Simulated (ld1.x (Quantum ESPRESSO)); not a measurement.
## BLYP RRKJ dataset for Es (Z = 99), scalar-relativistic all-electron reference.

| Quantity | Value |
| --- | --- |
| Element | einsteinium (Es) |
| Generator | ld1.x (Quantum ESPRESSO) 7.5 |
| Type | norm-conserving RRKJ (Kleinman–Bylander form) |
| Functional | BLYP |
| Relativity | scalar-relativistic |
| Frozen core | [Xe] 4f14 5d10 |
| Valence charge | 21 |
| Reference configuration | 5f11 6s2 6p6 6d0 7s1.75 7p0.25 |
| Partial waves | 6s (bound): rc 2.20 bohr; 6d (bound, empty): rc 4.20 bohr; 5f (bound): rc 1.45 bohr; 6p (bound): rc 1.85 bohr |
| Local potential | the p channel |
| Core correction | a·sin(br)/r model core inside 1.45 bohr |

Occupied shells without a wave of their own: 7p, 7s. They enter only through the test configuration that unscreens the potential, and ld1.x also counts them in the model core charge.

All-electron outer shells of the reference configuration (BLYP, scalar-relativistic, ld1.x):

```tsv
shell	level (eV)	outermost node (bohr)	outermost maximum (bohr)
5p	-272.38	0.36	0.62
5d	-131.71	0.38	0.69
6s	-58.48	0.67	1.17
6p	-24.83	0.77	1.43
5f	-4.79	0.38	0.84
7s	-4.26	1.53	3.17
7p	-1.00	2.02	5.10
6d	-0.88	0.93	2.41
```

Estimate the cutoffs (Ry, on a coarse ladder) from which the occupation-weighted sum of valence levels, in a spherical-Bessel basis at the reference potential, stays within 10 and 1 mRy of its value at 400 Ry.

100 Ry and 140 Ry.

Does the potential have ghost states?

No extra level below or beside the all-electron valence levels (s, d, f, p tested).

Which valence shell sets the plane-wave cutoff?

5f: its level needs 100 Ry to come within 1 mRy, against 55 Ry for 6p.

Its largest configuration-test error is -571 meV (5f11 6s2 6p6 6d1 7s0 7p0). 1 of 7 tests not solved or not reliable.

ld1.x takes every shell without a wave as core, so the model core holds the 7p, 7s electrons as well and exchange and correlation see them twice. This cancels in the reference configuration, but the file is broken for other ones, and its errors say nothing about a proper core correction.

Cost: the run behind this took 6.8 s of wall time on one thread (processor not recorded).
